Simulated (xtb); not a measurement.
Input for xtb:
```
$ xtb mol.xyz --gfn 2 --uhf 1 --opt vtight --json

# file mol.xyz
2

Ge     0.05346689    -0.04684187    -1.27782087
I     -0.10813452     0.06985889     1.25286573
```

What does this run give for the total energy at the end of the optimisation, dipole moment?


```yaml
total_energy_at_the_end_of_the_optimisation: -5.7579 Eh
dipole_moment: 5.70 D
```
